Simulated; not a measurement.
All-electron atom: Fr38+ in [Kr] 4d10 4f3.

Calculated with a radial shooting solver on a logarithmic mesh with Libxc functionals: Dirac Kohn-Sham, exchange-only PBE, spin-unpolarised, spherical densities, finite nucleus; open shells fill j = l - 1/2 first; Fermi nuclear charge, rms radius 5.6951 fm.

Energy parts (eV):
part                   energy
total              -639139.54
kinetic             765046.00
electron-nucleus  -1555679.00
Hartree             161493.76
exchange            -10000.29

Orbitals (lengths in bohr, moments of r in powers of bohr; r(max) is where P^2 peaks):
orbital  occ.  eigenvalue (eV)  <1/r>       <r^4>      <r^2>    r(max)
1s1/2       2        -102625.4  111.3   2.628e-07  0.0003058  0.008954
2s1/2       2        -20001.17  27.82  0.00003665   0.004546   0.05278
2p1/2       2        -19319.49  27.79  0.00002126   0.003165   0.03816
2p3/2       4        -16410.82  21.36  0.00003694   0.004337   0.04646
3s1/2       2        -6065.550  10.22    0.001282    0.02913    0.1484
3p1/2       2        -5756.415  10.13    0.001095    0.02629    0.1378
3p3/2       4        -5089.490  8.452    0.001624    0.03230    0.1542
3d3/2       4        -4589.037  8.339    0.001039    0.02440    0.1192
3d5/2       6        -4449.953  7.982    0.001165    0.02600    0.1236
4s1/2       2        -2480.032  4.624     0.02204     0.1252    0.3234
4p1/2       2        -2342.546  4.536     0.02197     0.1238    0.3188
4p3/2       4        -2147.765  3.967     0.03008     0.1455    0.3475
4d3/2       4        -1927.380  3.828     0.02900     0.1398    0.3325
4d5/2       6        -1888.272  3.707     0.03151     0.1460    0.3405
4f5/2       3        -1615.598  3.506     0.02500     0.1248    0.2817
4f7/2       0        -1604.417  3.462     0.02589     0.1273    0.2849

The highest occupied level is 4f5/2 at -1615.6 eV. Summed over all electrons, <r^2> = 3.417 bohr^2, which gives a Langevin (diamagnetic) susceptibility term of -2.71 x 10^-6 cm^3/mol. The density falls to 0.001 e/bohr^3 at r = 1.02 bohr.

Timing: the run behind this took 0.12 s of wall time on one thread (processor not recorded).
